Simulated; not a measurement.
`FC1=CO[SiH]1Cl`. Total charge 0; spin multiplicity 1.

Cartesian coordinates in Å:
```
F -1.9258 -1.2232 0.3484
C -0.7870 -0.5993 0.0963
C 0.2004 -0.9328 -0.7433
O 1.1825 0.0593 -0.6699
Si 0.1861 0.9341 0.3846
Cl 1.0358 1.2950 2.1899
H 0.3642 -1.7563 -1.4291
H -0.2562 2.2232 -0.1768
```

Question: List the harmonic frequencies (cm⁻¹, unscaled) at PBE0-D4/def2-TZVP. (Best estimate.)

Answer: Computed: 112, 169, 329, 357, 404, 540, 618, 660, 702, 790, 834, 909, 1073, 1251, 1283, 1682, 2288, 3216.

Question: Is this a minimum?

Answer: Yes, all 18 modes are real.

Question: Give the ideal-gas thermochemistry at 298.15 K and 1 bar (rigid rotor, harmonic oscillator; point group C1, symmetry number 1).

Answer: Zero-point energy 103.0 kJ/mol; H(298) − E = 121.3 kJ/mol; entropy 333.6 J/(mol·K), of which translation 169.0, rotation 117.1, vibration 47.5; G(298) − E = 21.9 kJ/mol.

Wall times of runs on this molecule (8 atoms): PBE0-D4/def2-TZVP relaxation, 29 s; PBE0-D4/def2-TZVP vibrational analysis, 1.8 min. They ran on 4 threads of AMD EPYC 7B13. The hosts were shared, and the program was a development build.
